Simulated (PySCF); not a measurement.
Intended: H$_{3}$Cl$_{2}$GaN, charge +1, singlet, at a GFN2-xTB geometry (such geometries of metal compounds can be far from the true shape), PBE/3-21G run with PySCF.

Here is a job for PySCF.
```python
from pyscf import gto, scf, dft

mol = gto.M(
    atom='''
Ga
Cl 1 2.059740
Cl 1 2.059594 2 145.597901
N  1 2.183438 3 107.296297 2 -179.485142
H  4 1.026692 1 111.348890 3 99.387296
H  4 1.025909 5 107.086190 1 122.709425
H  4 1.026206 6 107.752450 5 -114.493272
''',
    basis='3-21g',
    charge=1,
    verbose=3,
    spin=1,
)

mf = dft.RKS(mol)
mf.xc = 'pbe'
mf.kernel()
mf.analyze()
```

Output, abridged:

```
Traceback (most recent call last):
  File "input.py", line 3, in <module>
  File "site-packages/pyscf/gto/mole.py", line 119, in M
  File "site-packages/pyscf/gto/mole.py", line 2604, in build
  File "site-packages/pyscf/gto/mole.py", line 2392, in nelec
RuntimeError: Electron number 74 and spin 1 are not consistent
Note mol.spin = 2S = Nalpha - Nbeta, not 2S+1
```

**Question.** Find the mistake and give the fix.

**Answer.** spin was given the multiplicity 2S+1, but PySCF reads 2S. The run stops with an error: `RuntimeError: Electron number 74 and spin 1 are not consistent`. Mend: spin=0.
```diff
     charge=1,
-    spin=1,
 )
```
The mended run converges to -2886.72487 Eh.
